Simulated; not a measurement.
Q: Coherent X-ray form factor from a spherical all-electron density. Method: Dirac Kohn-Sham, PW91, spin-unpolarised, spherical densities, point nucleus; computed with a radial shooting solver on a logarithmic mesh with Libxc functionals.

sin(theta)/lambda (1/angstrom)  f0 (electrons)
0.05                                    86.487
0.1                                     82.873
0.15                                    78.617
0.2                                     74.371
0.25                                    70.280
0.3                                     66.410
0.4                                     59.514
0.5                                     53.649
0.6                                     48.557
0.8                                     40.232
1                                       33.907
1.25                                    27.793
1.5                                     23.018
2                                       16.903

The species is in the configuration that NIST lists as its ground one. Which atom or ion scatters so?

A: The actinium ion Ac+, [Rn] 7s2. Extrapolating in s^2 from the first two rows gives f0(0) = 87.7, near the electron count 88; among species with that count, the fall with angle is slower the higher Z, and the table is that of Z = 89; from so few rows the species is fixed only to a neighbour or two.

The calculation behind this needed 0.27 s (wall time) on one thread (processor not recorded).
